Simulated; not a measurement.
Isolated molecules relaxed with PBE0-D4/def2-TZVP; ΔE leaves out vibrations. CCSD(T)/CBS adds triple-zeta CCSD(T) − MP2 to the extrapolated MP2 energy (def2 sets, frozen cores). Each species was taken in one conformer, which may not be the lowest.

`N=C=C[SiH2][SiH3]` → `[SiH3]/N=C1\C[SiH2]1`  (isomerisation)

`N=C=C[SiH2][SiH3]`:

Cartesian coordinates in Å:
```
N 0.043 1.485 -2.860
C -0.130 1.400 -1.661
C -0.361 1.182 -0.392
Si 0.723 0.047 0.594
Si -0.501 -1.795 1.365
H 0.641 2.233 -3.200
H -1.217 1.675 0.057
H 1.840 -0.403 -0.279
H 1.299 0.768 1.764
H -1.000 -2.601 0.219
H -1.672 -1.326 2.158
H 0.337 -2.665 2.236
```

`[SiH3]/N=C1\C[SiH2]1`:

```xyz
12

Si   -2.220   -0.312    0.286
N    -1.018    0.543   -0.664
C     0.211    0.405   -0.466
C     1.145   -0.357    0.448
Si    1.994    0.760   -0.808
H    -3.562    0.076   -0.205
H    -2.104    0.045    1.728
H    -2.054   -1.785    0.145
H     1.121   -0.073    1.500
H     1.169   -1.438    0.311
H     2.692    0.127   -1.950
H     2.627    2.008   -0.324
```

```json
{"species": "`N=C=C[SiH2][SiH3]`", "MP2/def2-QZVPP energy (Eh)": "-712.98729"}
{"species": "`[SiH3]/N=C1\\C[SiH2]1`", "MP2/def2-QZVPP energy (Eh)": "-712.96781"}
```

(1) Work out ΔE.

Largest T1 diagnostic among the species: 0.015.

Results:

(1) ΔE = (-712.96781) − (-712.98729) = 0.01948 Eh = +51.1 kJ/mol. CCSD(T)/CBS gives +57.6 kJ/mol.

The D4 term adds −3.3 kJ/mol with B3LYP and −1.5 kJ/mol with PBE0; it sums over pairs of atoms, weighted by their polarisabilities, and B3LYP, whose exchange is more repulsive, gets the larger term. From PBE to PBE0 (25 % exact exchange), in def2-TZVPP and without D4, ΔE moves by −3.5 kJ/mol.

B3LYP here is the variant with VWN-RPA as its local correlation; programs differ in this.

Wall times of runs on species here (12 atoms): PBE0-D4/def2-TZVPP single point (2 runs), 1.9 to 2.7 s each; MP2/def2-QZVPP single point (2 runs), 15 to 21 s each; PBE0-D4/def2-TZVP relaxation (2 runs), 27 to 38 s each; CCSD(T)/def2-TZVPP single point (2 runs), 46 to 83 s each; PBE0-D4/def2-TZVP vibrational analysis, 99 s. They ran on 4 threads of Intel Xeon 6975P-C or Intel Xeon Platinum 8375C. The hosts were shared with other jobs. The program was a development build.
